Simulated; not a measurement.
Reactions of CH6OS2Si (`CS[SiH](O)S`).

Computed with an electronic-structure code on PBE0-D4/def2-TZVP structures; ΔE is electronic, products minus reactants. CCSD(T)/CBS adds triple-zeta CCSD(T) − MP2 to the extrapolated MP2 energy (def2 sets, frozen cores). This one scheme is used for every species. DFT in def2-TZVPP. B3LYP here is the variant with VWN-RPA as its local correlation; programs differ in this. def2 core potentials past Kr. For Br, Sn outer-core shells are correlated without core-valence functions, which leaves a few kJ/mol of doubt a bond. Scalar relativity is left out up to krypton. Each species was taken in one conformer, which may not be the lowest. Close contacts that the SMILES don't draw, and that count in the energies: S···Al 2.49 Å in `O[SiH]([AlH2])S`.

```json
{"reaction": "`CS[SiH](O)S` + `[BH2][AlH][OH]` → `O[SiH](O)S` + `[BH2][AlH][S]C`", "CCSD/CBS(def2) (kJ/mol)": "-17", "ωB97X-V (kJ/mol)": "-15", "B3LYP-D4 (kJ/mol)": "-14", "CCSD(T)/CBS(def2) (kJ/mol)": "-15"}
{"reaction": "`CS[SiH](O)S` + `C[SiH2][SiH2]O` → `CS[SiH](O)O` + `C[SiH2][SiH2]S`", "CCSD/CBS(def2) (kJ/mol)": "-27", "ωB97X-V (kJ/mol)": "-25", "B3LYP-D4 (kJ/mol)": "-25", "CCSD(T)/CBS(def2) (kJ/mol)": "-26"}
{"reaction": "`CS[SiH](O)S` + `[F][SnH3]` → `O[SiH](F)S` + `C[S][SnH3]`", "CCSD/CBS(def2) (kJ/mol)": "-92", "ωB97X-V (kJ/mol)": "-82", "B3LYP-D4 (kJ/mol)": "-84", "CCSD(T)/CBS(def2) (kJ/mol)": "-89"}
{"reaction": "`CS[SiH](O)S` + `CCF` → `CS[SiH2]O` + `CC(F)S`", "CCSD/CBS(def2) (kJ/mol)": "109", "ωB97X-V (kJ/mol)": "104", "B3LYP-D4 (kJ/mol)": "107", "CCSD(T)/CBS(def2) (kJ/mol)": "108"}
{"reaction": "`CS[SiH](O)S` + `ClBCl` → `CS[SiH2]S` + `OB(Cl)Cl`", "CCSD/CBS(def2) (kJ/mol)": "-26", "ωB97X-V (kJ/mol)": "-30", "B3LYP-D4 (kJ/mol)": "-30", "CCSD(T)/CBS(def2) (kJ/mol)": "-26"}
{"reaction": "`CS[SiH](O)S` + `[NH2][Zn][OH]` → `N[SiH](O)S` + `C[S][Zn][OH]`", "CCSD/CBS(def2) (kJ/mol)": "-72", "ωB97X-V (kJ/mol)": "-67", "B3LYP-D4 (kJ/mol)": "-67", "CCSD(T)/CBS(def2) (kJ/mol)": "-67"}
{"reaction": "`CS[SiH](O)S` + silanol → `O[SiH2][SiH](O)S` + CH₃SH", "CCSD/CBS(def2) (kJ/mol)": "76", "ωB97X-V (kJ/mol)": "71", "B3LYP-D4 (kJ/mol)": "71", "CCSD(T)/CBS(def2) (kJ/mol)": "77"}
{"reaction": "`CS[SiH](O)S` + `CC[BH][AlH2]` → `O[SiH]([AlH2])S` + `CCBSC`", "CCSD/CBS(def2) (kJ/mol)": "-62", "ωB97X-V (kJ/mol)": "-68", "B3LYP-D4 (kJ/mol)": "-70", "CCSD(T)/CBS(def2) (kJ/mol)": "-69"}
{"reaction": "`CS[SiH](O)S` + H–F → `O[SiH](F)S` + CH₃SH", "CCSD/CBS(def2) (kJ/mol)": "-88", "ωB97X-V (kJ/mol)": "-90", "B3LYP-D4 (kJ/mol)": "-87", "CCSD(T)/CBS(def2) (kJ/mol)": "-82"}
{"reaction": "`CS[SiH](O)S` + `OB(F)Br` → `COB(F)Br` + `O[SiH](S)S`", "CCSD/CBS(def2) (kJ/mol)": "41", "ωB97X-V (kJ/mol)": "38", "B3LYP-D4 (kJ/mol)": "38", "CCSD(T)/CBS(def2) (kJ/mol)": "43"}
```

Largest T1 diagnostic: 0.017, for `[NH2][Zn][OH]`.

Wall times of runs on species here (2 to 14 atoms): PBE0-D4/def2-TZVPP single point (29 runs), 0.15 to 7 s each on 2 to 4 threads; B3LYP-D4/def2-TZVPP single point (29 runs), 0.25 to 9 s each on 2 to 4 threads; wB97X-V/def2-TZVPP single point (29 runs), 0.4 to 14 s each on 2 to 4 threads; PBE0-D4/def2-TZVP relaxation (29 runs), 0.76 s to 2.6 min each on 2 to 4 threads; CCSD(T)/def2-TZVPP single point (27 runs), 0.25 s to 9.8 min each on 2 to 4 threads, plus one NVIDIA H100 GPU for one of the runs; PBE0-D4/def2-TZVP vibrational analysis (24 runs), 1.2 s to 4.3 min each on 2 to 4 threads. They ran on various AMD EPYC, Arm Neoverse and Intel Xeon processors (where recorded). Some hosts and some GPUs were shared, so the times are rough. The program was a development build.
